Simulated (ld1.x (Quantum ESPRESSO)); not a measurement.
PW91 ultrasoft dataset for cerium (Ce), scalar-relativistic all-electron reference.

```json
{
 "Element": "Ce (Z = 58)",
 "Generator": "ld1.x (Quantum ESPRESSO) 7.5",
 "Type": "ultrasoft",
 "Functional": "PW91",
 "Relativity": "scalar-relativistic",
 "Frozen core": "[Kr] 4d10",
 "Valence charge": "12",
 "Reference configuration": "4f1 5s2 5p6 5d1 6s2 6p0",
 "Partial waves": "5s (bound): rcut 1.95, rcutus 2.75 bohr; 6s (bound): rcut 1.95, rcutus 2.75 bohr; 5p (bound): rcut 3.10, rcutus 3.65 bohr; 6p (bound, empty): rcut 3.10, rcutus 3.65 bohr; 5d (bound): rcut 2.00, rcutus 2.50 bohr; 5d channel at 1.7 Ry: rcut 2.00, rcutus 2.50 bohr; 4f (bound): rcut 1.70, rcutus 1.85 bohr; 4f channel at 0.75 Ry: rcut 1.70, rcutus 1.85 bohr",
 "Local potential": "all-electron potential smoothed inside 2.85 bohr (lloc = -2)",
 "Core correction": "Bessel-smoothed model core, default radius (core density twice the valence density)",
 "Augmentation charge": "built from norm-conserving waves at rcut, not smoothed further"
}
```

All-electron outer shells of the reference configuration (PW91, scalar-relativistic, ld1.x):

```
shell  level (eV)  outermost node (bohr)  outermost maximum (bohr)
   4p     -211.08                   0.33                      0.62
   4d     -110.53                   0.31                      0.66
   5s      -40.64                   0.75                      1.37
   5p      -23.26                   0.81                      1.55
   4f       -5.44                      –                      0.71
   6s       -3.78                   1.82                      3.72
   5d       -3.10                   0.92                      2.18
   6p       -1.38                   2.15                      4.90
```

Does this generation succeed?

No. ld1.x (Quantum ESPRESSO) 7.5 stopped with "run_pseudo: Errors in PS-KS equation": the pseudo-atom solver did not find the valence states with the expected number of nodes, which is the usual sign of a ghost state. Before that it printed "Warning: n=2, l=1 expected 0 nodes, found 1".

Run time: the run behind this lasted 1.3 s of wall time on one thread (processor not recorded).
